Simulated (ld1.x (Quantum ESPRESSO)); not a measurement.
PBE PAW dataset for Ge, fully relativistic all-electron reference.

The input file (ld1.x (Quantum ESPRESSO) 7.5):

```
&input
   title='Ge', zed=32., rel=2, dft='PBE', iswitch=3,
   config='[Ar] 3d10 4s1.75 4p2.25 4f-2', rel_dist='average',
   nld=7, rlderiv=2.45, eminld=-4.0, emaxld=5.0, deld=0.02
 /
 &inputp
   pseudotype=3, lpaw=.true., tm=.true., lloc=-2, rcloc=0.90,
   nlcc=.true., new_core_ps=.true., rcore=1.05,
   which_augfun='PSQ', rmatch_augfun_nc=.true.,
   file_pseudopw='Ge.UPF', file_wfcaegen='ae.wfc', file_wfcncgen='nc.wfc', file_beta='beta', file_chi='chi', file_wfcusgen='us.wfc'
 /
8
4S  1  0   1.75   0.00  1.35  1.60  0.0
4S  1  0   0.00  -0.55  1.35  1.60  0.0
4P  2  1   2.25   0.00  2.15  2.25  0.0
4P  2  1   0.00   1.15  2.15  2.25  0.0
3D  3  2  10.00   0.00  0.95  1.15  0.0
3D  3  2   0.00  -1.45  0.95  1.15  0.0
4F  4  3  -2.00   0.20  1.50  1.70  0.0
4F  4  3  -2.00   2.45  1.50  1.70  0.0
 &test
   configts(1)='3d10 4s1.75 4p2.25'
 /
```

Command:

```bash
ld1.x < Ge.in > Ge.out
```

Output (shortened: banner, matrices, multipoles, cross overlaps and the repeated all-electron block are left out):

```
Program LD1 v.7.5
     --------------------------- All-electron run ----------------------------

     Ge
     dirac relativistic calculation

     atomic number is 32.00
     dft =PBE   lsd =0 sic =0 latt =0  beta=0.20 tr2=1.0E-14
     Exchange-correlation= PBE
                           (   1   4   3   4   0   0   0)
     mesh =1207 r(mesh) = 100.41023 a.u. xmin = -7.00 dx = 0.01250
     1 Ry =  13.60569312 eV, c = 137.03599908

     n l j   nl                  e(Ry)          e(Ha)          e(eV)
     Spin orbit split results
     1 0 0.5 1S 1( 2.00)      -805.4246      -402.7123    -10958.3597
     2 0 0.5 2S 1( 2.00)      -100.8167       -50.4083     -1371.6806
     2 1 0.5 2P 1( 2.00)       -89.6757       -44.8378     -1220.1000
     2 1 1.5 2P 1( 4.00)       -87.3331       -43.6665     -1188.2271
     3 0 0.5 3S 1( 2.00)       -12.4136        -6.2068      -168.8957
     3 1 0.5 3P 1( 2.00)        -8.7411        -4.3705      -118.9283
     3 1 1.5 3P 1( 4.00)        -8.4268        -4.2134      -114.6521
     3 2 1.5 3D 1( 4.00)        -2.2124        -1.1062       -30.1015
     3 2 2.5 3D 1( 6.00)        -2.1694        -1.0847       -29.5163
     4 0 0.5 4S 1( 1.75)        -0.8804        -0.4402       -11.9785
     4 1 0.5 4P 1( 0.75)        -0.3089        -0.1545        -4.2035
     4 1 1.5 4P 1( 1.50)        -0.2949        -0.1474        -4.0121
     Averaged results
     1 0     1S 1( 2.00)      -805.4246      -402.7123    -10958.3597
     2 0     2S 1( 2.00)      -100.8167       -50.4083     -1371.6806
     2 1     2P 1( 6.00)       -88.1140       -44.0570     -1198.8514
     3 0     3S 1( 2.00)       -12.4136        -6.2068      -168.8957
     3 1     3P 1( 6.00)        -8.5315        -4.2658      -116.0775
     3 2     3D 1(10.00)        -2.1866        -1.0933       -29.7504
     4 0     4S 1( 1.75)        -0.8804        -0.4402       -11.9785
     4 1     4P 1( 2.25)        -0.2996        -0.1498        -4.0759

     final scf error:  9.7E-15 reached in  30 iterations

     Etot =   -4197.724617 Ry,   -2098.862308 Ha,  -57112.952951 eV

     Ekin =    4286.662559 Ry,    2143.331280 Ha,   58323.015301 eV
     Encl =  -10129.540687 Ry,   -5064.770344 Ha, -137819.422071 eV
     Eh   =    1804.279176 Ry,     902.139588 Ha,   24548.468773 eV
     Exc  =    -159.125664 Ry,     -79.562832 Ha,   -2165.014955 eV

     normalization and overlap integrals

     s(1S/1S) =  1.000000  <r> =   0.0470  <r2> =    0.0030  r(max) =   0.0309
     s(2S/2S) =  1.000000  <r> =   0.2098  <r2> =    0.0520  r(max) =   0.1754
     s(2P/2P) =  1.000000  <r> =   0.1812  <r2> =    0.0403  r(max) =   0.1401
     s(2P/2P) =  1.000000  <r> =   0.1848  <r2> =    0.0418  r(max) =   0.1418
     s(3S/3S) =  1.000000  <r> =   0.6241  <r2> =    0.4494  r(max) =   0.5402
     s(3P/3P) =  1.000000  <r> =   0.6398  <r2> =    0.4821  r(max) =   0.5402
     s(3P/3P) =  1.000000  <r> =   0.6504  <r2> =    0.4982  r(max) =   0.5470
     s(3D/3D) =  1.000000  <r> =   0.7328  <r2> =    0.6893  r(max) =   0.5012
     s(3D/3D) =  1.000000  <r> =   0.7381  <r2> =    0.6997  r(max) =   0.5075
     s(4S/4S) =  1.000000  <r> =   2.1080  <r2> =    5.1407  r(max) =   1.7277
     s(4P/4P) =  1.000000  <r> =   2.8295  <r2> =    9.5632  r(max) =   2.1636
     s(4P/4P) =  1.000000  <r> =   2.8872  <r2> =    9.9613  r(max) =   2.2184

     ------------------------ End of All-electron run ------------------------

     --------------------- Generating PAW atomic setup --------------------

      Generating local potential from pseudized AE potential:
      Matching radius rcloc =   0.9000
      Enforcing V''(0)=0 (lloc=-2)

      Local pseudo, rcloc= 0.891 Estimated cut-off energy=    39.63 Ry

      Computing core charge for nlcc:

       r > 1.06 : true rho core
      Core charge pseudized with two Bessel functions
      Integrated core pseudo-charge :   7.57

     Fully relativistic calculation: |psi|^2

     Wfc 4S LC norm =  0.99993465 SC norm =  0.00006295 missing  0.00000239
     Speed at rcutus      0.975 a.u.,  v/c =  0.007115,  (v/c)^2 =  0.00005062

     Wfc 4P LC norm =  0.99996345 SC norm =  0.00003638 missing  0.00000017
     Speed at rcutus      0.604 a.u.,  v/c =  0.004405,  (v/c)^2 =  0.00001940

     Wfc 4P LC norm =  0.99996483 SC norm =  0.00003030 missing  0.00000487
     Speed at rcutus      0.603 a.u.,  v/c =  0.004398,  (v/c)^2 =  0.00001934

     Wfc 3D LC norm =  0.99960000 SC norm =  0.00039999 missing  0.00000001
     Speed at rcutus      1.091 a.u.,  v/c =  0.007965,  (v/c)^2 =  0.00006344

     Wfc 3D LC norm =  0.99960414 SC norm =  0.00039578 missing  0.00000008
     Speed at rcutus      1.107 a.u.,  v/c =  0.008076,  (v/c)^2 =  0.00006522
      Wfc-us  4S rcutus= 1.583  Estimated cut-off energy=    17.14 Ry
      Wfc-us  4S rcutus= 1.583  Estimated cut-off energy=    17.56 Ry
      Wfc-us  4P rcutus= 2.246  Estimated cut-off energy=    14.91 Ry
      Wfc-us  4P rcutus= 2.246  Estimated cut-off energy=    14.86 Ry
      Wfc-us  4P rcutus= 2.246  Estimated cut-off energy=    18.87 Ry
      Wfc-us  4P rcutus= 2.246  Estimated cut-off energy=    18.61 Ry
      Wfc-us  3D rcutus= 1.144  Estimated cut-off energy=    89.88 Ry
      Wfc-us  3D rcutus= 1.144  Estimated cut-off energy=    89.82 Ry
      Wfc-us  3D rcutus= 1.144  Estimated cut-off energy=    99.04 Ry
      Wfc-us  3D rcutus= 1.144  Estimated cut-off energy=    98.08 Ry
      Wfc-us  4F rcutus= 1.706  Estimated cut-off energy=    47.80 Ry
      Wfc-us  4F rcutus= 1.706  Estimated cut-off energy=    47.80 Ry
      Wfc-us  4F rcutus= 1.706  Estimated cut-off energy=    49.65 Ry
      Wfc-us  4F rcutus= 1.706  Estimated cut-off energy=    49.65 Ry

     Required augmentation: PSQ   radius:    2.250000

     Q pseudized with Bessel functions
     Expected ecutrho=     574.6100 due to l1=  2   l2=  3

     Estimated PAW energy = -315.208875 Ryd

     ------------------- End of pseudopotential generation -------------------

     Computing logarithmic derivative in   2.43643
     Computing logarithmic derivative in   2.43643
     Computing the partial wave expansion
     R is outside the sphere for l=    0 j= 0.50
     R is outside the sphere for l=    0 j= 0.50
     R is outside the sphere for l=    1 j= 0.50
     R is outside the sphere for l=    1 j= 0.50
     R is outside the sphere for l=    1 j= 1.50
     R is outside the sphere for l=    1 j= 1.50
     R is outside the sphere for l=    2 j= 1.50
     R is outside the sphere for l=    2 j= 1.50
     R is outside the sphere for l=    2 j= 2.50
     R is outside the sphere for l=    2 j= 2.50
     R is outside the sphere for l=    3 j= 2.50
     R is outside the sphere for l=    3 j= 2.50
     R is outside the sphere for l=    3 j= 3.50
     R is outside the sphere for l=    3 j= 3.50

     ---------------------- Testing the pseudopotential ----------------------

     Ge
     dirac relativistic calculation

     atomic number is 32.00   valence charge is 14.00
     dft = SLA  PW   PBX  PBC   lsd =0 sic =0 latt =0  beta=0.20 tr2=1.0E-14
     mesh =1207 r(mesh) = 100.41023 xmin = -7.00 dx = 0.01250

     n l  j  nl             e AE (Ry)       e PS (Ry)    De AE-PS (Ry)
     3 2 1.5 3D   1( 4.00)       -2.21242       -2.21244        0.00002
     3 2 2.5 3D   1( 6.00)       -2.16941       -2.16944        0.00003
     1 0 0.5 4S   1( 1.75)       -0.88041       -0.88041        0.00001
     2 1 0.5 4P   1( 0.75)       -0.30895       -0.30895       -0.00000
     2 1 1.5 4P   1( 1.50)       -0.29488       -0.29488        0.00000

     eps = 1.4E-16  iter =  6

     Etot =   -4197.724617 Ry,   -2098.862308 Ha,  -57112.952951 eV
     Etotps =  -315.208970 Ry,    -157.604485 Ha,   -4288.636515 eV

     Ekin =     314.121088 Ry,     157.060544 Ha,    4273.835127 eV
     Encl =    -640.402859 Ry,    -320.201429 Ha,   -8713.124770 eV
     Ehrt =     170.198430 Ry,      85.099215 Ha,    2315.667603 eV
     Ecxc =    -159.125629 Ry,     -79.562814 Ha,   -2165.014476 eV
     (Ecc =     -16.028347 Ry,      -8.014174 Ha,    -218.076774 eV)

     ---------------------- End of pseudopotential test ----------------------
```

Generation and configuration tests took about 2.6 s on one core of a shared server CPU.

Transferability test of the new file with ld1.x, input:

```
&input
   title='Ge', zed=32., rel=2, dft='PBE', iswitch=2,
   config='[Ar] 3d10 4s1.75 4p2.25 4f-2', rel_dist='average'
 /
 &test
   file_pseudo='Ge.UPF', nconf=8,
   configts(1)='3d10 4s1.75 4p2.25',
   configts(2)='3d10 4s2 4p2',
   configts(3)='3d10 4s2 4p1',
   configts(4)='3d10 4s2 4p0',
   configts(5)='3d10 4s2 4p1.5',
   configts(6)='3d10 4s1 4p3',
   configts(7)='3d9 4s2 4p3',
   configts(8)='3d10 4s2 4p2.3'
 /
```

```bash
ld1.x < Ge.test.in > Ge.test.out
```

Pseudopotential blocks of its output, shortened (energy terms left out):

```
     ---------------------- Testing the pseudopotential ----------------------

     n l  j  nl             e AE (Ry)       e PS (Ry)    De AE-PS (Ry)
     3 2 1.5 3D   1( 4.00)       -2.21242       -2.21244        0.00002
     3 2 2.5 3D   1( 6.00)       -2.16941       -2.16944        0.00003
     1 0 0.5 4S   1( 1.75)       -0.88041       -0.88041        0.00001
     2 1 0.5 4P   1( 0.75)       -0.30895       -0.30895       -0.00000
     2 1 1.5 4P   1( 1.50)       -0.29488       -0.29488        0.00000

     eps = 1.4E-16  iter =  6

     Etot =   -4197.724617 Ry,   -2098.862308 Ha,  -57112.952951 eV
     Etotps =  -315.208970 Ry,    -157.604485 Ha,   -4288.636515 eV

     ---------------------- End of pseudopotential test ----------------------

          ---------------------- Testing the pseudopotential ----------------------

     n l  j  nl             e AE (Ry)       e PS (Ry)    De AE-PS (Ry)
     3 2 1.5 3D   1( 4.00)       -2.17949       -2.17918       -0.00030
     3 2 2.5 3D   1( 6.00)       -2.13650       -2.13622       -0.00029
     1 0 0.5 4S   1( 2.00)       -0.86205       -0.86206        0.00001
     2 1 0.5 4P   1( 0.67)       -0.29555       -0.29554       -0.00001
     2 1 1.5 4P   1( 1.33)       -0.28183       -0.28182       -0.00001

     eps = 5.7E-15  iter = 10

     Etot =   -4197.869181 Ry,   -2098.934591 Ha,  -57114.919854 eV
     Etotps =  -315.353534 Ry,    -157.676767 Ha,   -4290.603403 eV
     dEtot_ae =      -0.144565 Ry
     dEtot_ps =      -0.144564 Ry,   Delta E=      -0.000001 Ry

     ---------------------- End of pseudopotential test ----------------------

          ---------------------- Testing the pseudopotential ----------------------

     n l  j  nl             e AE (Ry)       e PS (Ry)    De AE-PS (Ry)
     3 2 1.5 3D   1( 4.00)       -2.84158       -2.84049       -0.00109
     3 2 2.5 3D   1( 6.00)       -2.79853       -2.79747       -0.00106
     1 0 0.5 4S   1( 2.00)       -1.45935       -1.45940        0.00005
     2 1 0.5 4P   1( 0.33)       -0.83830       -0.83828       -0.00002
     2 1 1.5 4P   1( 0.67)       -0.82039       -0.82037       -0.00003

     eps = 3.9E-15  iter = 11

     Etot =   -4197.321890 Ry,   -2098.660945 Ha,  -57107.473578 eV
     Etotps =  -314.806264 Ry,    -157.403132 Ha,   -4283.157428 eV
     dEtot_ae =       0.402726 Ry
     dEtot_ps =       0.402706 Ry,   Delta E=       0.000021 Ry

     ---------------------- End of pseudopotential test ----------------------

          ---------------------- Testing the pseudopotential ----------------------

     n l  j  nl             e AE (Ry)       e PS (Ry)    De AE-PS (Ry)
     3 2 1.5 3D   1( 4.00)       -3.64098       -3.63908       -0.00190
     3 2 2.5 3D   1( 6.00)       -3.59780       -3.59594       -0.00185
     1 0 0.5 4S   1( 2.00)       -2.14951       -2.14971        0.00020
     2 1 0.5 4P   1( 0.00)       -1.47077       -1.47088        0.00011
     2 1 1.5 4P   1( 0.00)       -1.44829       -1.44838        0.00010

     eps = 1.5E-15  iter =  9

     Etot =   -4196.186919 Ry,   -2098.093459 Ha,  -57092.031503 eV
     Etotps =  -313.671265 Ry,    -156.835632 Ha,   -4267.714969 eV
     dEtot_ae =       1.537698 Ry
     dEtot_ps =       1.537705 Ry,   Delta E=      -0.000007 Ry

     ---------------------- End of pseudopotential test ----------------------

          ---------------------- Testing the pseudopotential ----------------------

     n l  j  nl             e AE (Ry)       e PS (Ry)    De AE-PS (Ry)
     3 2 1.5 3D   1( 4.00)       -2.49045       -2.48979       -0.00067
     3 2 2.5 3D   1( 6.00)       -2.44745       -2.44680       -0.00064
     1 0 0.5 4S   1( 2.00)       -1.14634       -1.14636        0.00002
     2 1 0.5 4P   1( 0.50)       -0.55328       -0.55326       -0.00002
     2 1 1.5 4P   1( 1.00)       -0.53751       -0.53749       -0.00002

     eps = 2.5E-15  iter = 11

     Etot =   -4197.663170 Ry,   -2098.831585 Ha,  -57112.116927 eV
     Etotps =  -315.147530 Ry,    -157.573765 Ha,   -4287.800583 eV
     dEtot_ae =       0.061447 Ry
     dEtot_ps =       0.061440 Ry,   Delta E=       0.000007 Ry

     ---------------------- End of pseudopotential test ----------------------

          ---------------------- Testing the pseudopotential ----------------------

     n l  j  nl             e AE (Ry)       e PS (Ry)    De AE-PS (Ry)
     3 2 1.5 3D   1( 4.00)       -2.30727       -2.30817        0.00090
     3 2 2.5 3D   1( 6.00)       -2.26418       -2.26508        0.00090
     1 0 0.5 4S   1( 1.00)       -0.93225       -0.93223       -0.00002
     2 1 0.5 4P   1( 1.00)       -0.34697       -0.34701        0.00004
     2 1 1.5 4P   1( 2.00)       -0.33193       -0.33198        0.00005

     eps = 5.6E-15  iter = 14

     Etot =   -4197.283471 Ry,   -2098.641736 Ha,  -57106.950860 eV
     Etotps =  -314.767849 Ry,    -157.383925 Ha,   -4282.634762 eV
     dEtot_ae =       0.441146 Ry
     dEtot_ps =       0.441121 Ry,   Delta E=       0.000025 Ry

     ---------------------- End of pseudopotential test ----------------------

          ---------------------- Testing the pseudopotential ----------------------

     n l  j  nl             e AE (Ry)       e PS (Ry)    De AE-PS (Ry)
     3 2 1.5 3D   1( 3.60)       -2.90181       -2.93089        0.02908  !
     3 2 2.5 3D   1( 5.40)       -2.85593       -2.88469        0.02876  !
     1 0 0.5 4S   1( 2.00)       -1.03125       -1.03061       -0.00064
     2 1 0.5 4P   1( 1.00)       -0.39206       -0.39254        0.00048
     2 1 1.5 4P   1( 2.00)       -0.37375       -0.37403        0.00028

     eps = 5.8E-15  iter = 15

     Etot =   -4195.692122 Ry,   -2097.846061 Ha,  -57085.299446 eV
     Etotps =  -313.161245 Ry,    -156.580622 Ha,   -4260.775797 eV
     dEtot_ae =       2.032495 Ry
     dEtot_ps =       2.047725 Ry,   Delta E=      -0.015230 Ry

     ---------------------- End of pseudopotential test ----------------------

          ---------------------- Testing the pseudopotential ----------------------

     n l  j  nl             e AE (Ry)       e PS (Ry)    De AE-PS (Ry)
     3 2 1.5 3D   1( 4.00)       -2.01656       -2.01642       -0.00014
     3 2 2.5 3D   1( 6.00)       -1.97358       -1.97346       -0.00012
     1 0 0.5 4S   1( 2.00)       -0.70944       -0.70945        0.00001
     2 1 0.5 4P   1( 0.77)       -0.15754       -0.15753       -0.00001
     2 1 1.5 4P   1( 1.53)       -0.14500       -0.14500       -0.00000

     eps = 8.6E-15  iter = 11

     Etot =   -4197.934161 Ry,   -2098.967081 Ha,  -57115.803947 eV
     Etotps =  -315.418512 Ry,    -157.709256 Ha,   -4291.487476 eV
     dEtot_ae =      -0.209544 Ry
     dEtot_ps =      -0.209542 Ry,   Delta E=      -0.000003 Ry

     ---------------------- End of pseudopotential test ----------------------
```
